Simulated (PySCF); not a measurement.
Spectra and structures to be paired. Theory: TDDFT CAM-B3LYP/def2-SVPD, vertical, gas phase, core orbitals frozen in the response in PySCF 2.14.0, density-fitted response routines. Geometries: PBE0-D3(BJ)/def2-SVP; one conformer of each isolated species. Triplets are in the Tamm–Dancoff approximation. Relativistic effects are left out although some hold elements past zinc.

A. `CC#CCC(F)(F)F`
B. `N(/C)=C\c1nc(/C=N\[H])[nH]n1`
C. `[BH2-]1OC=C(C2CC2)C=[O+]1`
D. `[GeH3][B](OC)OC`
E. `[SiH3][S][GaH2]`

Lowest singlet levels (six at most, fewer where fewer were computed) with oscillator strengths:

1. 275 nm (f 0.001); 261 nm (f 0.005); 224 nm (f 0.347); 216 nm (f 0.003); 211 nm (f 0.307); 200 nm (f 0.000)
2. 370 nm (f 0.039); 256 nm (f 0.002); 221 nm (f 0.053); 201 nm (f 0.028); 193 nm (f 0.000); 188 nm (f 0.003); T1 2.12 eV
3. 184 nm (f 0.021); 169 nm (f 0.055); 158 nm (f 0.081); 157 nm (f 0.004); 155 nm (f 0.074); 152 nm (f 0.000)
4. 240 nm (f 0.062); 228 nm (f 0.002); 215 nm (f 0.002); 197 nm (f 0.042); 190 nm (f 0.001); 175 nm (f 0.003); T1 4.47 eV
5. 193 nm (f 0.000); 184 nm (f 0.002); 181 nm (f 0.000); 173 nm (f 0.006); 171 nm (f 0.013); 153 nm (f 0.001); T1 5.35 eV

**Question.** Match each spectrum to its molecule.

**Answer.** 1 = B, 2 = C, 3 = D, 4 = E, 5 = A.
- A: S1 at 6.42 eV, HOMO→LUMO+2 (54%), HOMO→LUMO+1 (17%), HOMO→LUMO (9%); Löwdin shares by element: HOMO carbon 90% or more; LUMO carbon 59% or more (atoms not listed hold the other 41%); HOMO -9.08 and LUMO 1.11 eV.
- B: S1 at 4.50 eV, HOMO-1→LUMO+1 (94%); Löwdin shares by element: HOMO nitrogen 48% or more, carbon 13% or more (atoms not listed hold the other 39%); LUMO nitrogen 39% or more, carbon 36% or more (atoms not listed hold the other 26%); HOMO -8.85 and LUMO -0.78 eV; point group Cs, 1 of its 6 listed states under f = 0.0005.
- C: S1 at 3.35 eV, HOMO→LUMO (98%); Löwdin shares by element: HOMO oxygen 28%, carbon 20% or more, boron 10% (atoms not listed hold the other 43%); LUMO carbon 50% or more, oxygen 30% (atoms not listed hold the other 20%); HOMO -7.76 and LUMO -1.33 eV.
- D: S1 at 6.74 eV, HOMO→LUMO+1 (94%); Löwdin shares by element: HOMO germanium 30%, oxygen 27%, boron 21% (atoms not listed hold the other 21%); LUMO boron 33%, germanium 23%, carbon 12% (atoms not listed hold the other 31%); HOMO -9.28 and LUMO 0.84 eV.
- E: S1 at 5.16 eV, HOMO→LUMO (95%); Löwdin shares by element: HOMO sulfur 71%, silicon 12%, gallium 9%, hydrogen 4% or more; LUMO gallium 59%, hydrogen 19% or more, sulfur 18%; HOMO -8.90 and LUMO -0.82 eV.

Run times: 5 timed runs behind this (TDDFT CAM-B3LYP/def2-SVPD; inputs of 8 to 18 atoms) took 43 s to 8.7 min of wall time each (median 85 s), on one thread of various Arm Neoverse and Intel Xeon processors (where recorded). Some hosts were shared with other jobs.
